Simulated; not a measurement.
All-electron atom: the mendelevium ion Md2+ in [Rn] 5f12.5 7s0.5 (fractional occupations, a model configuration). Method: scalar-relativistic Kohn-Sham, LDA (Slater exchange, Perdew-Wang correlation), spin-unpolarised, spherical densities, point nucleus; computed with a radial shooting solver on a logarithmic mesh with Libxc functionals.

Normalised radial functions P(r) = r R(r), r in bohr:

```
   r/bohr * 5d, o 6s, + 6p (the largest magnitude, 1.38, reaches the edge; | marks zero, & curves that meet)
 0.001279                             & o
 0.001747                             & o
 0.002387                             &  o
 0.003261                             &  o
 0.004455                             *+ o
 0.006135                             *+ o
 0.008381                             *+o
  0.01145                             *o+
  0.01564                            o|* +
  0.02137                          o  | *+
  0.02943                         o   |  +*
   0.0402                          o  | +   *
  0.05493                             &        *
  0.07504                         +   |    o     *
   0.1033                        +    |     o *
   0.1412                            &o
   0.1929                 *   o       |    +
   0.2635              *         o    |     +
     0.36                           +*|      o
   0.4957                   +         |          o       *
   0.6772                         +o  |                          *
   0.9252          o                  |         +         *
    1.264         o                   |       *         +
    1.727                 o           | *             +
    2.378                         o   *       +
    3.249                            o*  +
    4.438                             &
    6.063                             &
    8.283                             &
```

5d: eigenvalue -160.12 eV, 2 radial nodes at r = 0.138, 0.368 bohr, <r> = 0.729 bohr, 90 % of the charge inside 1.06 bohr. 6s: eigenvalue -80.333 eV, 5 radial nodes at r = 0.0128, 0.0541, 0.140, 0.305, 0.648 bohr, <r> = 1.22 bohr, 90 % of the charge inside 1.74 bohr. 6p: eigenvalue -42.876 eV, 4 radial nodes at r = 0.0524, 0.149, 0.337, 0.746 bohr, <r> = 1.56 bohr, 90 % of the charge inside 2.26 bohr.

Time and hardware: the run behind this took 0.16 s on one thread (processor not recorded).
